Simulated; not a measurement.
CH6CuNO⁻, that is Cu(NH3)(OMe) with one electron more. Charge -1, multiplicity 2. Geometry PBE-D4/def2-SVP, that of the neutral singlet; atoms count from 1.

```
atom    x (Å)    y (Å)    z (Å)
 Cu1   0.0239  -0.1597  -0.6043
  N2  -0.7571   0.5648  -2.2067
  H3  -0.3122   1.4487  -2.4996
  H4  -1.7628   0.7658  -2.0941
  H5  -0.6758  -0.0832  -3.0064
  O6   0.8136  -0.9561   0.7859
  C7   0.6871  -0.4925   2.0854
  H8   1.1072   0.5369   2.2685
  H9   1.2434  -1.1663   2.7901
 H10  -0.3673  -0.4584   2.4812
```

The highest occupied level of the charge -1 doublet lies above zero (up to 1.39 eV). By energy differences it is unbound by 0.12 eV (vertical, against the charge 0 singlet, at PBE0-D4/def2-TZVPD) and held by the finite basis.

**Question.** Estimate the Mulliken populations from the PBE0/def2-TZVPD orbitals of the program.

**Answer.** 
```csv
atom,charge (e),spin (α − β),d electrons
Cu1,-1.37,1.39,9.76
N2,-0.34,0.04,–
H3,0.41,-0.13,–
H4,0.40,-0.11,–
H5,0.51,-0.24,–
O6,-0.62,-0.03,–
C7,-0.45,0.11,–
H8,0.17,-0.03,–
H9,0.13,0.01,–
H10,0.17,-0.03,–
```
Mulliken values depend strongly on the basis. With diffuse functions, as here, like atoms can get unlike values, and bond orders can come out too low or too high.

**Question.** Where does the spin sit?

**Answer.** Summed by element: Cu 1.39, N 0.04, H -0.51, O -0.03, C 0.11, of 1 unpaired in all. Largest on single atoms: Cu1 1.39, H5 -0.24, H3 -0.13.

**Question.** And the Mayer bond orders between heavy atoms (over 0.3)?

**Answer.** Cu1–O6 0.51 (1.79 Å); Cu1–C7 0.39 (2.79 Å); O6–C7 0.89 (1.39 Å).
